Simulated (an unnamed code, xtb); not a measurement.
One start relaxed at several levels (xtb for GFN2-xTB, else the unnamed code in def2-TZVP with def2 ECPs; correlated levels with the program's default frozen cores; the unnamed code runs unrestricted): SbHF, start shape: bent 120.

```xyz
3

Sb    -0.1871    -0.3347    -0.4582
H     -0.0073     1.2594    -0.8548
F      0.1944    -0.9246     1.3130
```
Charge 0, spin multiplicity 2.

Bonds are judged by distance (1.2 times the sum of covalent radii, 1.32 for bridging hydrogen, 1.5 where pieces are held stiffly; atoms across a flat four-ring of two O, N, S or halogen bridges, and doubly bridged s-block atoms, are not joined).

The multiplicity alone is fixed; the levels may sit in different spatial states.

| level | first stationary point | lowering from it (kcal/mol) | final structure | point group | F–Sb bonds (Å) | Sb–H bonds (Å) | lowest mode (cm⁻¹) | rough cost (core-s, shared machine) |
|---|---|---|---|---|---|---|---|---|
| GFN2-xTB | minimum | 0.0 | same bonds, bent, 87° | Cs | 2.028 | 1.726 | 400 | - |
| HF | minimum | 0.0 | same bonds, bent, 93° | Cs | 1.893 | 1.703 | 655 | 20 |
| MP2 | minimum | 0.0 | same bonds, bent, 93° | Cs | 1.919 | 1.699 | 620 | 70 |
| CCSD(T) | minimum | 0.0 | same bonds, bent, 93° | Cs | ? | ? | ? | 3000 |

Q: Estimate the withheld CCSD(T) entries.

A: 
- CCSD(T), F–Sb bonds (Å): 1.918
- CCSD(T), Sb–H bonds (Å): 1.712
- CCSD(T), lowest mode (cm⁻¹): 619

Spin–orbit coupling is left out, which matters for heavy atoms.
GFN2-xTB: This xTB method has no spin polarisation; the multiplicity only sets the occupations.
HF: At the end point <S²> = 0.77.
MP2, CCSD(T): At the end point <S²> of the reference = 0.77.
CCSD(T): Frozen orbitals beyond the core potentials: 5.
